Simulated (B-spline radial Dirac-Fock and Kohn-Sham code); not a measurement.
**Rf⁸⁵⁺: scattering cross sections and density moments**

System: the Rf⁸⁵⁺ ion, configuration 1s2 2s2 2p6 3s2 3p6 3d1 (predicted ground configuration).

Model: relativistic Hartree-Fock (Dirac-Fock) wave functions, averaged over the configuration. Program: a radial finite-basis atomic code.

* Sum of ⟨r⟩: 1.437 bohr
* Sum of ⟨r²⟩: 0.1653 bohr²
* Sum of ⟨1/r⟩: 699.52 per bohr
* Langevin diamagnetic susceptibility: -0.131 × 10⁻⁶ cm³/mol
* Lamb shielding (α²/3)Σ⟨1/r⟩: 12420 ppm

Coherent scattering is the Thomson cross section weighted by f₀², without anomalous dispersion; incoherent scattering is Klein-Nishina weighted by S. The Lamb formula is the non-relativistic shielding expression. Electron correlation is left out. A dash stands where the photon energy is too low for the impulse approximation behind that column.

```
hν (keV)  coherent (b)  incoherent (b)  incoherent per electron (b)
       2         239.8               –                            –
  8.0478         233.8               –                            –
      10         230.5               –                            –
 17.4793         212.7               –                            –
      50         117.1               –                            –
     200         20.20           5.436                        0.286
     500         4.458           4.811                        0.253
    1000         1.269           3.783                        0.199
```

Incoherent scattering overtakes coherent scattering between 200 and 500 keV.

Values without a named source are computed, but for edge energies of neutral atoms, which are taken from tables.
